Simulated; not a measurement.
Coupled-cluster diagnostics for Ir2(CO)8 bridged (Ir₂C₈O₈).

Geometry of the singlet (PBE-D4/def2-SVP):

```xyz
18

C    -0.2748   -2.7502   -0.4117
C    -0.6017   -1.6212    2.1950
C    -2.8033   -0.9655    0.0663
C    -0.4314   -0.1097   -1.5205
C     2.0787    1.4183    1.2150
C     0.4394    2.7110   -1.1192
C     2.4059    0.2889   -1.3913
C    -0.7472    0.9801    0.9956
Ir   -0.8911   -1.0433    0.3401
Ir    0.9263    1.0173   -0.3243
O     0.0441   -3.7655   -0.8614
O    -0.4764   -1.9675    3.2901
O    -3.9516   -0.9898   -0.0676
O    -0.7070   -0.2351   -2.6631
O     2.7558    1.6982    2.1083
O     0.2227    3.7431   -1.5935
O     3.2770   -0.1008   -2.0426
O    -1.2653    1.6915    1.7848
```

In the def2 sets Ir takes a core potential; there is no spin–orbit coupling. Correlated methods freeze 16 core orbitals; core or outer-core shells of Ir are correlated, in sets that lack core-valence functions. Another isomer (singlet) lies 0.24 eV lower at PBE0-D4/def2-TZVP; other spin states weren't run for this one.

(1) Estimate the CCSD(T) correlation energy, the shares of MP2 and (T), T1 and the reference's ⟨S²⟩ for: charge 0, singlet, own geometry in def2-SVP; and the rough time on 2 threads of AMD EPYC 7R13 on a shared host and a share (18 GiB) of an NVIDIA H100 80GB HBM3.

Answers

(1) 
```json
{"state": "charge 0, singlet, own geometry", "basis": "def2-SVP", "correlation (eV)": "-94.028", "MP2 share (%)": "101.3", "(T) share (%)": "5.0", "T1": "0.023", "⟨S²⟩ (pure)": "0.00 (0.00)", "wall time": "32 s"}
```
Customary marks for T1 are 0.02 (closed shells), 0.045 (open shells) and about 0.05 (3d metals). T1 exceeds 0.02 in 1 of 1 rows and 0.045 in 0; the higher it lies, the less the single-reference result can be trusted.
